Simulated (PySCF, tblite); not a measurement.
Isomers of C5H6F3O2 (doublet state), one GFN2-xTB conformer each. Single-point energies are computed at B3LYP/pcH-1 (PySCF, gas phase, no added dispersion term), electronic only. GFN2-xTB treats the open shell by occupation alone, and not every SCF solution was tested for stability.

| SMILES | GFN2-xTB relative energy (kcal/mol) |
| --- | --- |
| [CH2][C@@H](C(F)F)[C@@H](F)C(=O)O | 8.1 |
| C[C@@H](C(=O)O)[C@@H](F)[C](F)F | 0.0 |
| CC(=O)O[C@H](F)[CH]C(F)F | 0.6 |
| C[C](O)O/C(F)=C\C(F)F | 7.9 |

Conformers: `[CH2:1][C@@H:2]([CH:3]([F:4])[F:5])[C@@H:6]([F:7])[C:8](=[O:9])[OH:10]` (doublet state) with H–C1–C2–C3 -27° and 166°, C1–C2–C3–F4 64°, C1–C2–C6–F7 53°, C2–C6–C8–O9 -58°, C6–C8–O10–H -177°; `[CH3:1][C@@H:2]([C:3](=[O:4])[OH:5])[C@@H:6]([F:7])[C:8]([F:9])[F:10]` (doublet state) with C1–C2–C3–O4 119°, C2–C3–O5–H 180°, C1–C2–C6–F7 66°, C2–C6–C8–F9 -49°; `[CH3:1][C:2](=[O:3])[O:4][C@H:5]([F:6])[CH:7][CH:8]([F:9])[F:10]` (doublet state) with C1–C2–O4–C5 180°, C2–O4–C5–F6 -96°, O4–C5–C7–C8 -41°, C5–C7–C8–F9 -34°; `[CH3:1][C:2]([OH:3])[O:4]/[C:5]([F:6])=[CH:7]\[CH:8]([F:9])[F:10]` (doublet state) with C1–C2–O3–H -176°, C1–C2–O4–C5 176°, C2–O4–C5–F6 -7°, C5–C7–C8–F9 -121°.

What does B3LYP/pcH-1 give for the same structures?

| SMILES | B3LYP/pcH-1 E (Eh) | B3LYP/pcH-1 (kcal/mol) | GFN2-xTB (kcal/mol) | point group |
| --- | --- | --- | --- | --- |
| C[C@@H](C(=O)O)[C@@H](F)[C](F)F | -644.10608 | 0.0 | 0.0 | C1 |
| CC(=O)O[C@H](F)[CH]C(F)F | -644.10555 | 0.3 | 0.6 | C1 |
| [CH2][C@@H](C(F)F)[C@@H](F)C(=O)O | -644.10066 | 3.4 | 8.1 | C1 |
| C[C](O)O/C(F)=C\C(F)F | -644.06059 | 28.5 | 7.9 | C1 |

Both levels put the same isomer lowest; measured from each level's own lowest isomer, the values differ by up to 20.6 kcal/mol (C[C](O)O/C(F)=C\C(F)F: 7.9 against 28.5). Neighbours under 5.0 kcal/mol apart (C[C@@H](C(=O)O)[C@@H](F)[C](F)F and CC(=O)O[C@H](F)[CH]C(F)F; CC(=O)O[C@H](F)[CH]C(F)F and [CH2][C@@H](C(F)F)[C@@H](F)C(=O)O) can change places with a better method, another conformer or zero-point energy.

What happens when harmonic zero-point energies from GFN2-xTB frequencies are added?

```
                           SMILES  ZPE (kcal/mol)  electronic (kcal/mol)  with ZPE (kcal/mol)
  C[C@@H](C(=O)O)[C@@H](F)[C](F)F            67.1                    0.0                  1.7
         CC(=O)O[C@H](F)[CH]C(F)F            65.0                    0.3                  0.0
[CH2][C@@H](C(F)F)[C@@H](F)C(=O)O            65.8                    3.4                  3.8
            C[C](O)O/C(F)=C\C(F)F            65.1                   28.5                 28.3
```

The zero-point energies span 2.1 kcal/mol. CC(=O)O[C@H](F)[CH]C(F)F becomes the lowest.

Wall-clock times with 16 atoms in the input: PySCF (4 runs), 1.7 to 2.8 min each. They ran on one thread of Arm Neoverse N1 or Arm Neoverse V1. Each time covers all that its run computed. The hosts were shared with other jobs, which can slow a run.
